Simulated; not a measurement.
Basis sets compared for C₄H₁₄Si₄, a cluster cut from wurtzite SiC (hydrogen-capped). The state is a singlet with charge 0. Geometry PBE-D4/def2-SVP. The program on 4 threads of Arm Neoverse V2 on a shared host; times are rough, and most runs start from earlier orbitals.

```xyz
22

Si   -0.7288   -1.7771   -0.6523
C    -1.9609   -0.4940    0.0404
Si    1.4607   -0.6451    1.2513
C     1.0241   -1.0423   -0.5579
C     0.2042    0.6319    1.9107
Si   -1.0729    1.0921    0.5848
Si    1.1142    0.5438   -1.6057
C    -0.1465    1.7989   -0.9129
H    -0.7914   -3.0540    0.1486
H    -1.0660   -2.1097   -2.0847
H    -2.5100   -0.9267    0.9036
H    -2.7224   -0.2488   -0.7301
H     1.4111   -1.9067    2.0771
H     2.8626   -0.0934    1.3290
H     1.7523   -1.7836   -0.9548
H    -0.3165    0.2223    2.8022
H     0.7375    1.5466    2.2463
H    -2.0613    2.0982    1.1232
H     0.8009    0.2227   -3.0460
H     2.5096    1.1144   -1.5495
H    -0.8757    2.0759   -1.7036
H     0.3754    2.7345   -0.6199
```

B3LYP takes the VWN-RPA correlation.

Binding counts from free atoms (Si triplet, C triplet, H doublet) in the same basis, without a counterpoise term.

```json
{"level": "HF/STO-3G", "functions": "70", "energy (Eh)": "-1300.3302", "HOMO (eV)": "-8.59", "LUMO (eV)": "12.28", "binding per atom (eV)": "3.88", "wall time": "0.45 s"}
{"level": "HF/6-31G", "functions": "116", "energy (Eh)": "-1315.1131", "HOMO (eV)": "-10.69", "LUMO (eV)": "3.82", "binding per atom (eV)": "2.61", "wall time": "1.1 s"}
{"level": "PBE-D4/def2-SVP", "functions": "198", "energy (Eh)": "-1317.6013", "HOMO (eV)": "-6.74", "LUMO (eV)": "-0.25", "binding per atom (eV)": "3.86", "wall time": "3.3 s"}
{"level": "PBE-D4/def2-TZVP (with forces)", "functions": "356", "energy (Eh)": "-1318.1822", "HOMO (eV)": "-6.79", "LUMO (eV)": "-0.63", "binding per atom (eV)": "3.85", "wall time": "7 s"}
{"level": "B3LYP-D4/6-31G", "functions": "116", "energy (Eh)": "-1318.7705", "HOMO (eV)": "-7.65", "LUMO (eV)": "0.61", "binding per atom (eV)": "3.61", "wall time": "2.8 s"}
{"level": "B3LYP-D4/def2-TZVP", "functions": "356", "energy (Eh)": "-1319.1223", "HOMO (eV)": "-7.79", "LUMO (eV)": "-0.01", "binding per atom (eV)": "3.82", "wall time": "12 s"}
{"level": "PBE0-D4/def2-SVP", "functions": "198", "energy (Eh)": "-1317.7602", "HOMO (eV)": "-7.98", "LUMO (eV)": "0.56", "binding per atom (eV)": "3.84", "wall time": "5 s"}
{"level": "PBE0-D4/def2-TZVP", "functions": "356", "energy (Eh)": "-1318.3327", "HOMO (eV)": "-7.98", "LUMO (eV)": "0.18", "binding per atom (eV)": "3.83", "wall time": "11 s"}
```

**Question.** Estimate the rows for PBE-D4/def2-TZVPD, B3LYP-D4/def2-TZVPD, PBE0-D4/def2-TZVPD.

**Answer.** 
```csv
level,functions,energy (Eh),HOMO (eV),LUMO (eV),binding per atom (eV),wall time
PBE-D4/def2-TZVPD,446,-1318.1836,-6.80,-0.87,3.85,12 s
B3LYP-D4/def2-TZVPD,446,-1319.1236,-7.80,-0.39,3.82,22 s
PBE0-D4/def2-TZVPD,446,-1318.3338,-7.98,-0.19,3.83,20 s
```
